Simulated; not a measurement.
Ligand exchange: Cl2 + C2H3In → HCl + C2H2ClIn

Species: Cl2 (chlorine), singlet; C2H3In `C#[C][InH2]`, singlet; HCl (hydrogen chloride), singlet; C2H2ClIn `C#[C][InH][Cl]`, singlet. The partners trade Cl for H: Cl–Cl and In–H bonds give way to Cl–H and In–Cl.

Shapes, held fixed at every level: PBE0-D4/def2-TZVP. Programs: an electronic-structure code. The zero-point and thermal change to 298 K, harmonic and unscaled (PBE0-D4/def2-TZVP), is +4.9 kJ/mol.

Question: Estimate ΔH(298 K) of this reaction.

Answer: The highest level, CCSD(T)/def2-TZVPP, gives ΔH(298 K) = -297.9 kJ/mol; the levels span -312.2 to -273.4. The column of differences is taken from that level and isn't an error. No measured value is set beside it here. For atoms past krypton def2 sets carry core potentials with scalar relativity. Correlated rows may include outer-core shells of In, which these sets cover unevenly. Core time is wall time times threads, on shared x86 and Arm servers, and rough.

| level | kind | ΔH(298 K) (kJ/mol) | less CCSD(T)/def2-TZVPP | core time (sum over the molecules) |
| --- | --- | --- | --- | --- |
| SPW92/def2-TZVPP | LDA | -273.4 | +24.5 | 6.6 s |
| PBE-D4/def2-TZVPP | GGA | -274.0 | +23.9 | 12 s |
| r2SCAN-D4/def2-TZVPP | meta-GGA | -294.4 | +3.5 | 19 s |
| PBE0-D4/def2-TZVPP | global hybrid | -287.8 | +10.1 | 11 s |
| wB97M-V/def2-TZVPP | range-separated hybrid | -288.3 | +9.6 | 36 s |
| CCSD(T)/def2-SVP | coupled cluster or CI | -312.2 | -14.3 | 12 s |
| CCSD(T)/def2-TZVPP | coupled cluster or CI | -297.9 | 0.0 | 48 s |

Run times: 32 timed runs behind this (inputs of 2 to 6 atoms) took 0.1 s to 1.9 min of wall time each (median 1.6 s), on 2 threads of AMD EPYC 7R13 (where recorded), plus one NVIDIA H100 GPU for one of the runs. Among them: PBE0-D4/def2-TZVPP single point (4 runs), 0.2 to 2.9 s each on 2 threads; PBE0-D4/def2-TZVP vibrational analysis (4 runs), 1.5 s to 1.9 min each on 2 threads. This isn't a like-for-like benchmark. Some hosts and some GPUs were shared with other jobs. The program was a development build.
